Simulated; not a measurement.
Isomers of C₆H₉Cl₃MoN₃ (quartet), relaxed with PBE-D4/def2-SVP; total energies from the program at ωB97M-V/def2-TZVP.

```tsv
isomer	description	energy (Eh)
A	mer-MoCl3(NCMe)3 (C₆H₉Cl₃MoN₃)	-1847.17248
B	fac-MoCl3(NCMe)3 (C6H9Cl3MoN3)	-1847.16367
```

In the def2 sets Mo takes a core potential; there is no spin–orbit coupling. Single mean-field runs in def2-TZVP are fitted with def2-universal-jkfit.

Work out the relative energies (1 Eh = 2625.5 kJ/mol) and the Boltzmann populations at 1200 K from electronic energies alone (R = 8.314 J/mol/K).

ΔE: A 0.0, B 23.1 kJ/mol. RT = 9.98 kJ/mol. Factors exp(−ΔE/RT): A 1, B 0.0988; sum 1.099. Populations: A 91.0 %, B 9.0 %. Zero-point energy, vibrational entropy and symmetry numbers are left out and can shift these; an error of 4 kJ/mol changes a ratio by a factor of 1.5. Over the other density-functional and correlated levels in def2 sets, the gap between A and B ranges from 10 to 23 kJ/mol.

Of two timed runs behind this (wB97M-V/def2-TZVP single point; inputs of 22 atoms), the shorter needed 8.5 s of wall time and the longer 12 s, on one NVIDIA H100 GPU, with 2 threads of AMD EPYC 7R13. The hosts and some GPUs were shared with other jobs. The program was a development build.
